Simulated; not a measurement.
Values are calculated unless marked as measured or tabulated.
Rh, 45 electrons, occupied as [Kr] 4d8 5s1. Code: a radial shooting solver on a logarithmic mesh with Libxc functionals. Model: Dirac Kohn-Sham, LDA (Slater exchange, Perdew-Zunger correlation), spin-unpolarised, spherical densities, point nucleus; open shells fill j = l - 1/2 first.

Spin-orbit splittings of the eigenvalues, e(l+1/2) - e(l-1/2), with zeta = 2 splitting/(2l+1) and mean radii in bohr:

shell  occ.  splitting (eV)  zeta (eV)  <r> j=l-1/2  <r> j=l+1/2
2p        6           144.4      96.26       0.1204       0.1252
3p        6           24.85      16.57       0.3835       0.3944
3d       10           4.906      1.962       0.3686       0.3721
4p        6           3.958      2.639        1.060        1.092
4d        8          0.3942     0.1577        1.582        1.610

Run time: the run behind this took 0.18 s (wall time) on one thread (processor not recorded).
